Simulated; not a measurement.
The polonium ion Po4+, 80 electrons, occupied as [Hg]. Calculated with a radial shooting solver on a logarithmic mesh with Libxc functionals: scalar-relativistic Kohn-Sham, PBE, spin-polarised, spherical densities, point nucleus.

Normalised radial functions P(r) = r R(r), r in bohr:

r              5s       5d       6s
0.001925   0.1599   0.0001   0.0664
0.002224   0.1736   0.0001   0.0720
0.002589   0.1882   0.0002   0.0781
0.00299    0.2017   0.0003   0.0837
0.003453   0.2147   0.0004   0.0891
0.003987   0.2263   0.0005   0.0939
0.004642   0.2363   0.0008   0.0981
0.005361   0.2427   0.0012   0.1007
0.006191   0.2449   0.0017   0.1016
0.00715    0.2415   0.0025   0.1002
0.008324   0.2304   0.0038   0.0956
0.009613   0.2111   0.0055   0.0876
0.0111     0.1818   0.0079   0.0754
0.01282    0.1412   0.0114   0.0585
0.01493    0.0855   0.0166   0.0354
0.01724    0.0207   0.0235   0.0085
0.01991   -0.0541   0.0331  -0.0226
0.02299   -0.1353   0.0461  -0.0563
0.02677   -0.2218   0.0645  -0.0922
0.03091   -0.2955   0.0873  -0.1227
0.0357    -0.3505   0.1163  -0.1454
0.04123   -0.3745   0.1520  -0.1552
0.048     -0.3532   0.1964  -0.1461
0.05543   -0.2797   0.2434  -0.1153
0.06402   -0.1525   0.2918  -0.0622
0.07393    0.0191   0.3358   0.0093
0.08607    0.2232   0.3686   0.0940
0.0994     0.3999   0.3759   0.1669
0.1148     0.5139   0.3489   0.2130
0.1326     0.5216   0.2783   0.2142
0.1543     0.3851   0.1526   0.1547
0.1782     0.1261  -0.0089   0.0447
0.2058    -0.2085  -0.1932  -0.0953
0.2377    -0.5308  -0.3701  -0.2266
0.2768    -0.7432  -0.5067  -0.3060
0.3196    -0.7349  -0.5498  -0.2877
0.3691    -0.4923  -0.4836  -0.1682
0.4263    -0.0588  -0.3044   0.0277
0.4963     0.4892  -0.0166   0.2557
0.5731     0.9564   0.3045   0.4186
0.6619     1.2600   0.6174   0.4684
0.7644     1.3466   0.8694   0.3757
0.8899     1.2194   1.0270   0.1374
1.028      0.9649   1.0584  -0.1676
1.187      0.6707   0.9863  -0.4768
1.371      0.4094   0.8401  -0.7217
1.596      0.2098   0.6460  -0.8601
1.843      0.0958   0.4600  -0.8629
2.128      0.0372   0.2978  -0.7592
2.458      0.0120   0.1736  -0.5901
2.862      0.0029   0.0864  -0.3950
3.305      0.0006   0.0388  -0.2350
3.817      0.0001   0.0148  -0.1199
4.408      0.0000   0.0047  -0.0515
5.131      0.0000   0.0011  -0.0171
5.926      0.0000   0.0002  -0.0048

5s: eigenvalue -212.63 eV, 4 radial nodes at r = 0.0180, 0.0728, 0.189, 0.434 bohr, <r> = 0.809 bohr, 90 % of the charge inside 1.15 bohr. 5d: eigenvalue -73.477 eV, 2 radial nodes at r = 0.177, 0.500 bohr, <r> = 1.16 bohr, 90 % of the charge inside 1.71 bohr. 6s: eigenvalue -53.853 eV, 5 radial nodes at r = 0.0180, 0.0727, 0.187, 0.418, 0.952 bohr, <r> = 1.88 bohr, 90 % of the charge inside 2.67 bohr.

Time and hardware: the run behind this took 0.3 s (wall time) on one thread (processor not recorded).
